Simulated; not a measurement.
Program: an electronic-structure code.

input.yaml

```yaml
crystal:
  periodic: [false, false, false]
  atoms:
    - { symbol: Al, position_ang: [0.008635, -0.049448, 0.214266] }
    - { symbol: H, position_ang: [-0.176312, 0.871087, 1.486495] }
    - { symbol: Cl, position_ang: [1.91986, -0.044333, -0.749495] }
    - { symbol: Cl, position_ang: [-1.664362, -0.278403, -1.101177] }
    - { symbol: "N", position_ang: [0.061127, -1.952241, 0.944637] }
    - { symbol: H, position_ang: [-0.692159, -2.493978, 0.514617] }
    - { symbol: H, position_ang: [0.950737, -2.384189, 0.684196] }
    - { symbol: H, position_ang: [-0.039526, -2.014596, 1.95916] }
basis:
  gaussian: { orbitals: def2-SVP }
hamiltonian:
  xc: pbe0
neb:
  order_check: false
  images: 2
  f_tol: 0.03
  max_iterations: 8
  climbing: false
  final_atoms:
    - { symbol: Al, position: [0.08954256, -0.73833965, -0.17207713] }
    - { symbol: H, position: [-0.16555936, 0.50388244, 1.8299824] }
    - { symbol: Cl, position: [1.86799554, 0.32724617, -0.49880291] }
    - { symbol: Cl, position: [-1.71964658, 0.07107072, -0.86264887] }
    - { symbol: "N", position: [0.14163961, -2.38824334, 0.43650141] }
    - { symbol: H, position: [-0.66074975, -3.00464566, 0.49524872] }
    - { symbol: H, position: [0.99174805, -2.88912079, 0.66857976] }
    - { symbol: H, position: [-0.17697006, -0.22795088, 2.05591563] }
  initial_path: idpp
```

Launched with:

```bash
$ dft run input.yaml --threads 2 --pin off --max-ram 3072MiB --backend cpu --events-out ev --progress --plain --runs-dir out
```

Task: Does this input run?

Result: The input was rejected before any iteration.

```
Error: 8 input errors — fix all and re-run
  1. invalid value for `neb.final_atoms`: atom 0 takes position alone, and under basis.gaussian position_ang alone
  2. invalid value for `neb.final_atoms`: atom 1 takes position alone, and under basis.gaussian position_ang alone
  3. invalid value for `neb.final_atoms`: atom 2 takes position alone, and under basis.gaussian position_ang alone
  4. invalid value for `neb.final_atoms`: atom 3 takes position alone, and under basis.gaussian position_ang alone
  5. invalid value for `neb.final_atoms`: atom 4 takes position alone, and under basis.gaussian position_ang alone
  6. invalid value for `neb.final_atoms`: atom 5 takes position alone, and under basis.gaussian position_ang alone
  7. invalid value for `neb.final_atoms`: atom 6 takes position alone, and under basis.gaussian position_ang alone
  8. invalid value for `neb.final_atoms`: atom 7 takes position alone, and under basis.gaussian position_ang alone
```

Run time: the PBE0/def2-SVP path search behind this (8 atoms in its input) lasted 0.03 s of wall time on 2 threads of Intel Xeon Platinum 8488C (Sapphire Rapids). The host was shared, and the program was a development build.
